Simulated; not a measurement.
Saddle point of C2H9BS, closed shell (C₂H₇B ([CH3][BH][CH3]) + H₂S → C₂H₇BS ([CH3][B]([CH3])[SH]) + H₂; bonds formed: H2–H5; dative contacts that become bonds: B1–S6; bonds broken: B1–H2, H5–S6), PBE0-D4/def2-TZVP structure:

B1  (0.029, -0.188, 0.168)
H2  (-0.078, -1.326, 0.769)
C3  (-0.054, -0.400, -1.397)
C4  (1.175, 0.650, 0.873)
H5  (-0.983, -0.713, 1.036)
S6  (-1.770, 0.646, 0.874)
H7  (-0.118, 0.564, -1.910)
H8  (0.853, -0.898, -1.757)
H9  (-0.904, -1.007, -1.721)
H10  (1.055, 0.750, 1.956)
H11  (2.146, 0.176, 0.699)
H12  (1.225, 1.659, 0.453)
H13  (-2.576, 0.087, -0.043)
(Å)

Energies are electronic, without zero-point energy. Barriers and step energies count from the start structure reached by relaxing down the imaginary mode; all methods use the PBE0-D4 structures, on which another method's saddle can fall below an end. Program: an electronic-structure code. Basis: def2-TZVPP, with def2-QZVPP for the basis limit. Cores are frozen in the correlated methods. B3LYP uses VWN-RPA correlation. Extrapolation: Hartree–Fock as exp(−7.88 √X), correlation as X^−2.97.

| method | barrier (eV) | step energy (eV) |
| --- | --- | --- |
| SPW92 | 0.274 | -0.354 |
| PBE-D4 | 0.423 | -0.579 |
| BLYP-D4 | ? | -0.686 |
| r2SCAN-D4 | 0.491 | -0.635 |
| B97M-V | 0.514 | -0.736 |
| PBE0-D4 | 0.536 | -0.564 |
| B3LYP-D4 | 0.659 | -0.664 |
| r2SCAN0-D4 | ? | -0.607 |
| BHLYP-D4 | ? | -0.655 |
| CAM-B3LYP-D4 | 0.708 | -0.627 |
| wB97X-V | 0.704 | -0.614 |
| wB97M-V | 0.680 | -0.619 |
| B2PLYP | 0.682 | -0.674 |
| PBE-QIDH | 0.632 | -0.576 |
| RPA on PBE | 0.736 | -0.608 |
| HF | 1.138 | -0.833 |
| MP2 | 0.645 | -0.633 |
| CCSD | 0.791 | -0.626 |
| CCSD(T) | 0.712 | -0.620 |

Problem. Fill in the withheld barriers. (To be estimated.)

Solution. By the calculation: BLYP-D4 0.583; r2SCAN0-D4 0.580; BHLYP-D4 0.812 eV. Each is the energy of the saddle less that of the start structure, by the same method.

For comparison, the barrier by CCSD(T) at an estimated basis limit (MP2 extrapolated from triple and quadruple zeta, plus CCSD(T) − MP2 in triple zeta) is 0.687 eV.

The T1 diagnostic stays at or below 0.012.

Labels in which every atom is bracketed show which atoms are joined, not bond orders.

For scale, one of the runs: CCSD(T)/def2-TZVPP, 261 basis functions, launched by `dft run in.yaml --threads 4 --pin off --events-out ev --progress --plain --max-ram 9574MiB`. The run took 95 s on 4 CPU threads of an Arm Neoverse V2 (shared host), with 6.2 GiB of host memory at its peak.
